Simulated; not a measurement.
`CN([SiH3])[SiH2]O` + `OBCl` → `[SiH3]OBCl` + `CN[SiH2]O`  (ligand exchange at the Si–N bond)

Computed with an electronic-structure code on PBE0-D4/def2-TZVP structures; ΔE is electronic, products minus reactants. CCSD(T)/CBS is the MP2 limit (def2-TZVPP, def2-QZVPP) plus CCSD(T) − MP2 in def2-TZVPP, frozen cores. This one scheme is used for every species. DFT in def2-TZVPP. B3LYP here is the variant with VWN-RPA as its local correlation; programs differ in this. Each species was taken in one conformer, which may not be the lowest.

| level | ΔE (kJ/mol) |
| --- | --- |
| B3LYP | -40.0 |
| HF/def2-TZVPP | -49.4 |
| SCS-MP2/def2-TZVPP | -33.6 |
| CCSD(T)/def2-TZVPP | -30.5 |

**Question.** What does CCSD(T)/CBS give? (Estimate.)

**Answer.** The calculation gave: -32.2 kJ/mol. The listed levels differ from it by -7.8, -17.2, -1.4, 1.7 kJ/mol.

Largest T1 diagnostic among the species: 0.012.

The D4 term adds +6.2 kJ/mol with B3LYP and +3.5 kJ/mol with PBE0; it sums over pairs of atoms, weighted by their polarisabilities, and B3LYP, whose exchange is more repulsive, gets the larger term. In def2-TZVPP, CCSD(T) changes the Hartree–Fock value by +19.0 kJ/mol (the triples alone add +2.9 kJ/mol) and MP2 changes it by +19.9 kJ/mol.

CCSD(T)/CBS has its own doubt, a few kJ/mol and more with outer-core shells, so smaller differences from it don't rank the levels.

Wall-clock times of runs on species here: CCSD(T)/def2-QZVPP single point (2 runs), 11 s to 4.8 min each. They ran on 2 threads (processor not recorded), plus one NVIDIA H100 GPU for one of the runs. Some shared GPUs; development build.
